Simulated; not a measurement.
The numbers below are computed, except where a source is named.
All-electron atom: Ac III in [Rn] 7s1. Level of theory: non-relativistic Kohn-Sham, PBE, spin-polarised, spherical densities, point nucleus; open shells are filled with parallel spins first (spin-orbit coupling, left out, can overturn this in heavy ions); relativity is left out, which matters for an element this heavy (a radial shooting solver on a logarithmic mesh with Libxc functionals).

Radial electron density D(r) = 4 pi r^2 rho(r):

```
   r/bohr * D(r) (the largest magnitude, 163, reaches the edge; | marks zero)
0.0009139 | *
 0.001249 |  *
 0.001719 |    *
 0.002368 |       *
 0.003235 |            *
 0.004455 |                  *
 0.006135 |                          *
 0.008448 |                                  *
  0.01154 |                                      *
  0.01589 |                                     *
  0.02189 |                                   *
   0.0299 |                                       *
  0.04118 |                                                  *
  0.05671 |                                                      *
   0.0781 |                                               *
   0.1067 |                                                 *
   0.1469 |                                                   *
   0.2023 |                                   *
   0.2764 |                                    *
   0.3807 |                                 *
   0.5243 |               *
    0.722 |          *
   0.9863 |       *
    1.358 |  *
    1.871 | *
    2.555 |*
    3.519 *
    4.846 *
    6.674 *
    9.118 *
```

D(r) has 4 maxima, at r = 0.0127, 0.0524, 0.131, 0.319 bohr, and minima at 0.0217, 0.0874, 0.232 bohr, inside which lie 1.91, 11.43, 30.70 electrons.

The run behind this took 0.29 s of wall time on one thread (processor not recorded).
